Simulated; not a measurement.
The numbers below are computed, except where a source is named.
Effect of the nuclear size on the rutherfordium ion Rf12+, [Rn] 5f6. Level of theory: Dirac Kohn-Sham, relativistic LDA (MacDonald-Vosko exchange, VWN5 correlation), spin-unpolarised, spherical densities, finite nucleus; open shells fill j = l - 1/2 first; Fermi nuclear charge, rms radius 5.95 fm (a radial shooting solver on a logarithmic mesh with Libxc functionals). The rms radius is varied about that value; shifts are against it.

rms radius (fm)  total energy shift (eV)  density at nucleus (e/bohr^3)  1s1/2 shift (meV)  2s1/2 shift (meV)  5p1/2 shift (meV)  6s1/2 shift (meV)  6p1/2 shift (meV)  6p3/2 shift (meV)  7s1/2 (empty) shift (meV)
4.9888                              -355                      1.926e+07            -131000             -25200              -50.7               -131              -11.0               9.37                      -46.6
5.596                               -133                      1.765e+07             -49100              -9460              -19.1              -49.3              -4.16               3.52                      -17.5
5.9532                                 0                      1.684e+07              0.000              0.000              0.000              0.000              0.000              0.000                      0.000
6.5426                               224                      1.567e+07              82600              15900               32.3               82.8               7.04              -5.92                       29.4
7.3582                               543                      1.432e+07             200000              38400               78.4                200               17.1              -14.3                       71.0

Slopes of the eigenvalues against <r^2> in GHz/fm^2, as finite differences over the two radii next to the reference (eigenvalue slopes, not the field-shift constants of lines): 1s1/2 2770000, 2s1/2 534000, 5p1/2 1080, 6s1/2 2780, 6p1/2 236, 6p3/2 -199, 7s1/2 (empty) 985.

Time and hardware: 5 timed runs behind this took 0.17 s of wall time each, on one thread (processor not recorded).
